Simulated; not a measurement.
These are HSE06/cc-pVTZ // B3LYP-D3(BJ)/def2-TZVP run with values and carry that method's errors.

Input:
```yaml
crystal:
  periodic: [false, false, false]
  atoms:
    - { symbol: C, position_ang: [-0.109793, 0.009776, 0.22409] }
    - { symbol: S, position_ang: [1.479416, -0.131735, 0.403077] }
    - { symbol: H, position_ang: [-0.595744, 0.974974, 0.09115] }
    - { symbol: H, position_ang: [-0.773875, -0.853015, 0.227505] }
basis:
  gaussian: { orbitals: cc-pVTZ }
hamiltonian:
  xc: hse06
```

Output:

```
Functional definition: HSE06
577 factors; their error is unknown
48 factors; integrals over basis functions are off by at most 1.5e-6 eV
mean field evaluation 1: about -11895.2126 eV, gradient 4.1e1 eV
mean field evaluation 2: about -11886.0757 eV, gradient 6.6e1 eV
mean field evaluation 4: about -11899.2735 eV, gradient 3.0e0 eV
mean field evaluation 8: about -11899.3090 eV, gradient 1.4e-2 eV
mean field -11899.30902726 eV, -437.2915411103 hartree, gradient 4.9e-5 eV, S^2 0.000000; 0 other end points of the search recorded, 0 dependent functions left out
reference -11899.30905229 eV, -437.2915420303 hartree; 12, 12 occupied and 80, 80 virtual orbitals, 577 factors
Total energy: -11899.30905229 eV, -437.2915420303 hartree
```
